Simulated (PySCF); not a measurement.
Al2(mu-OMe)2(F)4 (C2H6Al2F4O2), SMILES C[O][Al]([F])[F].C[O][Al]([F])[F] (of the two monomers; the molecule is their bridged dimer), neutral, multiplicity 1.

Geometry optimised at B3LYP-D3(BJ)/def2-SVP. The isomer is the one that the SMILES or the coordinates give; other isomers of the formula were not compared. One conformer was computed; it need not be the lowest.

The numbers are results of PBE/def2-SVP (PySCF), not measurements.

Symmetry labels are those of the subgroup C2h that the program uses (full group C2h).

Computed valence orbital energies around the gap with their symmetry:
| orbital | symmetry | energy (eV) |
|---|---|---|
| HOMO−7 | Au | -8.97 |
| HOMO−6 | Bu | -8.96 |
| HOMO−5 | Ag | -8.93 |
| HOMO−4 | Au | -8.86 |
| HOMO−3 | Bg | -8.80 |
| HOMO−2 | Bg | -8.68 |
| HOMO−1 | Bu | -8.17 |
| HOMO | Ag | -8.00 |
| LUMO | Ag | -1.17 |
| LUMO+1 | Bu | 0.16 |
| LUMO+2 | Au | 0.30 |
| LUMO+3 | Ag | 0.83 |
